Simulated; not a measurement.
Cm54+, 42 electrons, occupied as [Kr] 4d6 (the NIST ground configuration).

All-electron calculation, non-relativistic Kohn-Sham, TPSS, spin-polarised, spherical densities, point nucleus; open shells are filled with parallel spins first (spin-orbit coupling, left out, can overturn this in heavy ions); meta-GGA in the generalised Kohn-Sham scheme; relativity is left out, which matters for an element this heavy. Program: a radial shooting solver on a logarithmic mesh with Libxc functionals.

Energy parts (hartree):
total: -26241.4251
kinetic: 26238.9492
electron-nucleus: -57424.6097
Hartree: 5293.5108
exchange-correlation: -349.2754

Orbitals (lengths in bohr, moments of r in powers of bohr; <r^-3> diverges for s and p1/2):
orbital,occ.,eigenvalue (hartree),<r^2>,<1/r>,<r>,<r^-3>
1s up,1,-4138.764,0.0003311,95.46,0.01574,-
1s down,1,-4138.765,0.0003311,95.46,0.01574,-
2s up,1,-809.4804,0.005062,22.69,0.06575,-
2s down,1,-809.2230,0.005061,22.69,0.06575,-
2p up,3,-787.4429,0.003714,22.73,0.05543,32140
2p down,3,-787.2516,0.003713,22.73,0.05543,32150
3s up,1,-280.2706,0.02946,9.109,0.1610,-
3s down,1,-280.1786,0.02941,9.116,0.1609,-
3p up,3,-269.8299,0.02677,9.066,0.1524,7577
3p down,3,-269.7256,0.02673,9.069,0.1523,7581
3d up,5,-250.7044,0.02010,8.993,0.1317,1380
3d down,5,-250.5045,0.02009,8.991,0.1317,1379
4s up,1,-133.5058,0.1111,4.588,0.3147,-
4s down,1,-132.9835,0.1114,4.577,0.3151,-
4p up,3,-128.6419,0.1085,4.536,0.3100,2508
4p down,3,-128.1062,0.1088,4.526,0.3104,2495
4d up,5,-119.9720,0.1006,4.438,0.2968,442.0
4d down,1,-119.4127,0.1008,4.433,0.2972,441.2

The highest occupied level is 4d down at -3249.4 eV. The density falls to 0.001 e/bohr^3 at r = 0.84 bohr. Summed over all electrons, <r^2> = 1.931 bohr^2, which gives a Langevin (diamagnetic) susceptibility term of -1.53 x 10^-6 cm^3/mol. Virial ratio -V/T = 2.00009. For comparison, the ionisation energy in NIST's Atomic Spectra Database is 3284 eV (theoretical). In exact Kohn-Sham theory the highest level is minus the ionisation energy, but local and semilocal functionals leave it too shallow, through self-interaction and a potential that decays too fast; potentials with the right tail come closer. The electron density at the nucleus is 6.4e+05 e/bohr^3.

Timing: the calculation behind this took 0.11 s (wall time) on one thread (processor not recorded).
